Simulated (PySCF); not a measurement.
Two species compared at the same levels of theory.

First species: C6H8F3P.
SMILES with atom numbers: `[CH3:1][P:2]([C:3]([F:4])=[C:5]([F:6])[F:7])[CH:8]1[CH2:9][CH2:10]1` (hydrogens: H11, H12, H13 on C1; H14 on C8; H15, H16 on C9; H17, H18 on C10)

Geometry (GFN2-xTB, Å), atoms numbered from 1 in this order:
```xyz
18
C6H8F3P angstrom
C     -0.5041   -2.1842    0.5113
P     -0.3454   -0.4012    0.9532
C     -1.8849    0.1749    0.1112
F     -2.7135   -0.7246   -0.4515
C     -2.2296    1.4557    0.1244
F     -3.3079    2.0143   -0.4064
F     -1.4499    2.3732    0.6870
C      0.8344    0.0977   -0.3647
C      1.5835    1.3902   -0.2091
C      2.2947    0.0963   -0.0047
H     -1.3270   -2.6215    1.0736
H      0.4197   -2.6837    0.7973
H     -0.6793   -2.3176   -0.5552
H      0.5641   -0.2109   -1.3701
H      1.3740    1.9976    0.6580
H      1.7952    1.9615   -1.1002
H      2.5656   -0.1766    1.0047
H      3.0016   -0.2347   -0.7505
```

Second species: C4H13NOSi2.
Atom-mapped SMILES: `[CH3:1][NH:2][SiH2:3][C:4](=[O:5])[CH2:6][CH2:7][SiH3:8]` (hydrogens: H9, H10, H11 on C1; H12 on N2; H13, H14 on Si3; H15, H16 on C6; H17, H18 on C7; H19, H20, H21 on Si8)

Cartesian coordinates in Å at the GFN2-xTB level; atoms count from 1:
```xyz
21
C4H13NOSi2 angstrom
C      3.833   -0.554   -0.528
N      2.406   -0.482   -0.342
Si     1.568    0.665    0.595
C     -0.258    0.213    0.246
O     -0.539   -0.543   -0.663
C     -1.334    0.784    1.113
C     -2.693    0.714    0.435
Si    -2.978   -0.937   -0.489
H      4.323   -0.024    0.286
H      4.148   -0.099   -1.472
H      4.169   -1.593   -0.519
H      1.890   -1.000   -1.040
H      1.869    0.497    2.020
H      1.754    2.082    0.243
H     -1.058    1.797    1.419
H     -1.329    0.165    2.017
H     -3.473    0.868    1.180
H     -2.774    1.536   -0.277
H     -2.376   -2.067    0.218
H     -4.439   -1.149   -0.366
H     -2.718   -0.855   -1.921
```

Levels: PBE0/pcSseg-1 for dipole moment, HOMO energy, LUMO energy and HOMO–LUMO gap; GFN2-xTB for rotational constant A and rotational constant C. Geometries: GFN2-xTB. All species are isolated and taken at one optimised geometry, non-relativistic unless stated. Electronic properties by PySCF.

Dipoles, sizes and rotational constants follow the conformer. The torsions of the flexible species, by atom-mapped SMILES:
- `[CH3:1][P:2]([C:3]([F:4])=[C:5]([F:6])[F:7])[CH:8]1[CH2:9][CH2:10]1`: C1–P2–C3–F4 5°, C1–P2–C8–C9 -163°
- `[CH3:1][NH:2][SiH2:3][C:4](=[O:5])[CH2:6][CH2:7][SiH3:8]`: C1–N2–Si3–C4 176°, N2–Si3–C4–O5 -13°, Si3–C4–C6–C7 161°, C4–C6–C7–Si8 41°

(1) Which has the higher HOMO energy?

(2) Which of the two has the higher rotational constant A, and by how much?

(3) Which of the two has the higher rotational constant C, and by how much?

(4) Which has the higher dipole moment?

(5) Which has the higher HOMO–LUMO gap?

(6) Which of the two has the higher LUMO energy, and by how much?

Results:

(1) The first: -6.77 eV against -6.85 eV, a difference of 0.08 eV.

(2) The second: 3.430 GHz against 1.551 GHz, a difference of 1.879 GHz.

(3) The first: 0.625 GHz against 0.538 GHz, a difference of 0.087 GHz.

(4) The second: 3.22 D against 2.11 D, a difference of 1.11 D.

(5) The first: 6.80 eV against 5.47 eV, a difference of 1.33 eV.

(6) The first: 0.03 eV against -1.38 eV, a difference of 1.41 eV.

On the first: A dipole of 2.11 D is allowed in C1, and pure rotational transitions are dipole-allowed. The dipole equals about 7.0 × 10⁻³⁰ C·m (1 D = 3.33564 × 10⁻³⁰ C·m).

On the second: The dipole matches unit charges of opposite sign 0.67 Å apart (1 e·Å = 4.8032 D).

Of two timed runs behind this (PBE0/pcSseg-1 NMR shielding; inputs of 18 to 21 atoms), the shorter took 2 min of wall time and the longer 2.7 min, on one thread of Intel Xeon at 2.5 GHz (where recorded). Some hosts were shared with other jobs.
